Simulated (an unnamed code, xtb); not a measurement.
PBE against CCSD(T) for SnH3(CH3), multiplicity 1. Each level is taken at its own relaxed geometries (xtb for GFN-FF, GFN1-xTB, GFN2-xTB; the unnamed code for the rest; where no basis is named, def2-TZVP with def2 ECPs; correlated levels with the program's default frozen cores; DFT functionals carry a dispersion term only where D3 is named).

The structure compared is the lowest at CCSD(T) among those that both levels reach and that pass the checks made (modes over 15 cm⁻¹, clear bonding, no singlet with degenerate open orbitals and, where defined, T1 under 0.022 for singlets or 0.03 for open shells and <S²> within 0.1 of the pure value). Its geometry at CCSD(T):

```xyz
8

Sn     0.4678     0.8102     0.3307
H      0.2660     0.9510     2.0148
H      2.1297     0.7057    -0.0210
H     -0.1709     2.1974    -0.4202
C     -0.5400    -0.9355    -0.3820
H     -0.4144    -1.0278    -1.4634
H     -0.1312    -1.8284     0.0970
H     -1.6071    -0.8726    -0.1560
```
Charge 0, spin multiplicity 1.

| quantity | GFN-FF | GFN1-xTB | GFN2-xTB | HF/STO-3G | PBE | CAM-B3LYP | MP2 | CCSD(T) |
|---|---|---|---|---|---|---|---|---|
| mean C–H bond (Å) | 1.088 | 1.084 | 1.084 | 1.082 | ___ | 1.088 | 1.089 | 1.093 |
| mean C–Sn bond (Å) | 2.137 | 2.144 | 2.146 | 2.113 | ___ | 2.140 | 2.125 | 2.138 |
| mean Sn–H bond (Å) | 1.695 | 1.659 | 1.658 | 1.632 | ___ | 1.705 | 1.690 | 1.702 |
| highest mode (cm⁻¹) | - | 3117 | 3050 | 3744 | ___ | 3161 | 3191 | 3136 |
| harmonic zero-point energy (kcal/mol) | - | 34.95 | 34.12 | 42.68 | ___ | 35.43 | 35.95 | 35.31 |

Estimate the withheld PBE values from the levels shown.


- mean C–H bond (Å), PBE: 1.097
- mean C–Sn bond (Å), PBE: 2.160
- mean Sn–H bond (Å), PBE: 1.723
- highest mode (cm⁻¹), PBE: 3088
- harmonic zero-point energy (kcal/mol), PBE: 33.98

PBE − CCSD(T): mean C–H bond (Å) +0.004; mean C–Sn bond (Å) +0.022; mean Sn–H bond (Å) +0.021; highest mode (cm⁻¹) -47; harmonic zero-point energy (kcal/mol) -1.33.

A dash: that level gave no like point that passes the checks, or, for GFN-FF, its modes and saddle points are not compared.

The ab initio and DFT runs are restricted. CCSD(T) started from a stationary point reached with frozen-core MP2/def2-TZVP with def2 ECPs. Only some starts were tried; other isomers or loose complexes may lie lower. Modes are matched by rank, not by symmetry. 

CCSD(T) is a level with limits of its own, so these are differences from it and not errors. Differences are taken before rounding.
HF/STO-3G: All electrons are treated without relativity.
CCSD(T): Frozen orbitals beyond the core potentials: 5.
GFN-FF builds its bonding topology from the geometry at which each relaxation starts.
Bonds are judged by distance (1.2 times the sum of covalent radii, 1.32 for bridging hydrogen, 1.5 where pieces are held stiffly; atoms across a flat four-ring of two O, N, S or halogen bridges, and doubly bridged s-block atoms, are not joined).
